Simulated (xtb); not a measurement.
Input for xtb:
```
$ xtb mol.xyz --gfn 1 --vipea --json

# file mol.xyz
5

F     -1.25521109    -0.59016274    -1.10733380
C     -0.81788382     0.01960982    -0.02293889
F     -1.31527921    -0.58708967     1.03701563
F     -1.24067541     1.26863000    -0.03657222
Br     1.12022270    -0.02685878     0.03141848
```

**Question.** Predict the vertical ionisation energy (with the method's empirical shift) from xtb with GFN1-xTB.

**Answer.** 13.97 eV

**Question.** What vertical electron affinity (with the method's empirical shift) does GFN1-xTB give?

**Answer.** -1.89 eV
